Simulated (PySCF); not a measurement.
The aim was a calculation of O2S, triplet, geometry from GFN2-xTB (a higher spin typed on purpose: for a closed-shell molecule this is an excited state) with HF/6-31G*, TDA in PySCF.

Here is a job for PySCF.
```python
from pyscf import gto, scf, tdscf

mol = gto.Mole()
mol.atom = '''
    O    -1.271535    0.423255   -0.005644
    S    -0.014197   -0.373744    0.018905
    O     1.299930    0.324234   -0.032166
'''
mol.basis = '6-31g*'
mol.charge = 0
mol.spin = 2
mol.verbose = 4
mol.build()

mf = scf.UHF(mol)
mf.kernel()
td = mf.TDDFT_TDA()
td.nstates = 5
td.kernel()
td.analyze()
```

Output, abridged:

```
number of shells = 20
number of NR pGTOs = 105
number of NR cGTOs = 46
basis = 6-31g*
ecp = {}

******** <class 'pyscf.scf.uhf.UHF'> ********
method = UHF
initial guess = minao
damping factor = 0
level_shift factor = 0
DIIS = <class 'pyscf.scf.diis.CDIIS'>
diis_start_cycle = 1
diis_space = 8
diis_damp = 0
SCF conv_tol = 1e-09
SCF conv_tol_grad = None
SCF max_cycles = 50
direct_scf = True
direct_scf_tol = 1e-13
number electrons alpha = 17  beta = 15
Set gradient conv threshold to 3.16228e-05
init E= -547.59328726066

cycle= 1 E= -546.945155060518  delta_E= 0.648  |g|= 0.497  |ddm|= 1.74
cycle= 2 E= -547.017155326585  delta_E= -0.072  |g|= 0.357  |ddm|= 0.703
cycle= 3 E= -547.070127113902  delta_E= -0.053  |g|= 0.0595  |ddm|= 0.283
cycle= 4 E= -547.073811618116  delta_E= -0.00368  |g|= 0.0272  |ddm|= 0.0843
cycle= 5 E= -547.0751496219  delta_E= -0.00134  |g|= 0.0136  |ddm|= 0.061
cycle= 6 E= -547.075728113777  delta_E= -0.000578  |g|= 0.00659  |ddm|= 0.048
cycle= 7 E= -547.075908849783  delta_E= -0.000181  |g|= 0.00238  |ddm|= 0.0317
cycle= 8 E= -547.075935963347  delta_E= -2.71e-05  |g|= 0.00078  |ddm|= 0.0133
cycle= 9 E= -547.075938215463  delta_E= -2.25e-06  |g|= 0.000254  |ddm|= 0.00381
cycle= 10 E= -547.075938383259  delta_E= -1.68e-07  |g|= 0.000105  |ddm|= 0.000858
cycle= 11 E= -547.075938408468  delta_E= -2.52e-08  |g|= 3.57e-05  |ddm|= 0.000366
cycle= 12 E= -547.075938410074  delta_E= -1.61e-09  |g|= 2.2e-05  |ddm|= 7.24e-05
cycle= 13 E= -547.07593841054  delta_E= -4.66e-10  |g|= 6.93e-06  |ddm|= 3.55e-05
Extra cycle  E= -547.075938410591  delta_E= -5.13e-11  |g|= 4.74e-06  |ddm|= 9.67e-06
converged SCF energy = -547.075938410591  <S^2> = 2.08492  2S+1 = 3.056089
Traceback (most recent call last):
  File "input.py", line 17, in <module>
  File "site-packages/pyscf/scf/hf.py", line 1813, in __getattr__
AttributeError: 'UHF' object has no attribute 'TDDFT_TDA'
```

**Question.** Why isn't this the intended calculation, and what should change?

**Answer.** The class name is misspelt. The run stops with an error: `AttributeError: 'UHF' object has no attribute 'TDDFT_TDA'`. Mend: TDA.
```diff
 mf.kernel()
-td = mf.TDDFT_TDA()
+td = mf.TDA()
 td.nstates = 5
```
The mended run converges to -547.07594 Eh.
